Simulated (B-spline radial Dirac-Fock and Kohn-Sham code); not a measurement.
**Scattering functions of Sg⁹²⁺**

System: seaborgium as Sg⁹²⁺ in the configuration [Ne] 3s2 3p2 (predicted ground configuration).

Method: Dirac-Fock orbitals of the configuration average with a finite nucleus. Computed with a radial atomic solver. f₀ is the Fourier transform of the spherical electron density, S the Waller-Hartree incoherent function, and s = sin θ/λ.

```tsv
s (Å⁻¹)	f₀	S
0	14.000	0.000
0.05	13.999	0.002
0.1	13.994	0.008
0.15	13.987	0.017
0.2	13.977	0.031
0.25	13.964	0.048
0.3	13.948	0.069
0.35	13.930	0.094
0.4	13.909	0.122
0.45	13.885	0.155
0.5	13.858	0.190
0.6	13.796	0.272
0.7	13.724	0.367
0.8	13.641	0.474
0.9	13.549	0.593
1	13.448	0.723
1.1	13.337	0.862
1.2	13.218	1.011
1.4	12.958	1.330
1.6	12.670	1.673
1.8	12.359	2.031
2	12.031	2.397
2.5	11.163	3.305
3	10.281	4.150
3.5	9.437	4.900
4	8.665	5.554
5	7.381	6.634
6	6.407	7.524
```

f₀ starts at the number of electrons, 14, and has fallen to half at s ≈ 5.39 Å⁻¹. The sum of ⟨r²⟩ over the electrons is 0.07800 bohr².
